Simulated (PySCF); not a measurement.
Method: B3LYP-D3(BJ)/def2-TZVP // BP86-D3(BJ)/def2-SVP run with PySCF. Isolated molecules, 0 K electronic values unless said otherwise. One relaxed conformer stands for a flexible species; it need not be the lowest. B3LYP has the VWN-RPA correlation part, as in Gaussian. 

Reference species: [Ti(OCH3)(SH)3] (neutral, multiplicity 1).

- LUMO = -2.78 eV
- mean distance from the central atom to its bonded neighbours = 2.161 Å

Changed species: [Ti(OCH3)2(SH)2] (2 of 4 OCH3 replaced by SH; the reference has 3 of 4 OCH3 replaced by SH).

Question: Predict the effect on the LUMO and mean distance from the central atom to its bonded neighbours.

Answer: the LUMO rises by 0.63 eV, to -2.15 eV; the mean distance from the central atom to its bonded neighbours falls by 0.117 Å, to 2.044 Å.
